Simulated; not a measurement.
Harmonic frequencies (cm⁻¹) at PBE0-D4/def2-TZVP from the program: 29, 79, 114, 218, 284, 360, 489, 537, 623, 673, 815, 831, 881, 915, 956, 2194, 2233, 2302.

Each molecule was computed in one conformer, which needn't be the lowest.

(1) Which molecule is it?
A. `F[SiH](F)S[SiH2]`•
B. `[SiH2][S][GeH3]`•
C. `F[SiH]S[SiH2]F`•
D. `O[Si](O)(O)[S]`•

Results:

(1) A.

Wall-clock times of runs on species here: PBE0-D4/def2-TZVP vibrational analysis (4 runs), 35 s to 2.5 min each. They ran on 4 threads of various AMD EPYC, Arm Neoverse and Intel Xeon processors. Shared hosts; development build.
